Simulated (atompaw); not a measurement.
**radium (Ra) PAW (atompaw): all-electron and pseudo phase curves**

* Element: radium
* Generator: atompaw 4.2.0.5
* Type: PAW
* Functional: LDA (PW92)
* Relativity: scalar-relativistic
* Frozen core: [Xe] 4f14 5d10
* Valence charge: 10
* Reference configuration: 6s2 6p6 6d0 7s2 7p0
* Partial waves: 6s (bound): rc 2.00 bohr; 7s (bound): rc 3.00 bohr; 6p (bound): rc 2.85 bohr; 7p (bound, empty): rc 3.00 bohr; 6d (bound, empty): rc 3.00 bohr; 6d channel at 2.6 Ry: rc 3.00 bohr
* Local potential: bessel scheme, radius 2.70 bohr
* Core correction: smooth core density matched at 2.70 bohr
* Augmentation charge: gaussian compensation charge, radius 2.40 bohr; PAW radius 3.00 bohr; waves and projectors: custom rrkj gramschmidtortho

The phase is arctan(r·u′/u) with u = r·R(r), unwrapped; energies in Ry, scanned from -5 to 5 Ry. A pole is an energy at which the radial function vanishes at the test radius. The pseudo phase is shifted by a multiple of π to meet the all-electron one at the reference energy, and phase errors are pseudo minus all-electron; the curves can meet again beyond the range given. Levels narrower than the energy grid can be missing from the lists of poles.

```csv
channel,radius (bohr),reference energy (Ry),"poles, all-electron","poles, pseudo",unbroken range about the reference energy with phases within 0.05 rad,phase error 1 Ry above the reference energy (rad)
s,3.02,-0.25,"-2.44, 3.38","-2.44, 3.29",the whole range,-0.005
p,3.02,-0.08,-0.77,"-0.77, 3.24",below 1.2,-0.011
d,3.02,-0.11,1.43,1.42,below 3.7,-0.002
```

Phases in the d channel:

| E (Ry) | all-electron | pseudo |
| --- | --- | --- |
| -5.00 | 1.425 | 1.413 |
| -4.52 | 1.409 | 1.404 |
| -4.04 | 1.397 | 1.394 |
| -3.56 | 1.384 | 1.381 |
| -3.08 | 1.368 | 1.364 |
| -2.60 | 1.346 | 1.342 |
| -2.12 | 1.315 | 1.312 |
| -1.64 | 1.269 | 1.266 |
| -1.16 | 1.188 | 1.185 |
| -0.68 | 1.004 | 1.002 |
| -0.20 | 0.317 | 0.317 |
| 0.28 | -1.022 | -1.024 |
| 0.76 | -1.400 | -1.403 |
| 1.24 | -1.536 | -1.538 |
| 1.72 | -1.614 | -1.616 |
| 2.20 | -1.678 | -1.679 |
| 2.68 | -1.748 | -1.748 |
| 3.16 | -1.848 | -1.851 |
| 3.64 | -2.054 | -2.093 |
| 4.12 | -2.746 | -3.151 |
| 4.60 | -3.990 | -4.267 |

Time and hardware: the atompaw run behind this took 35 s (wall time) on one thread (processor not recorded).
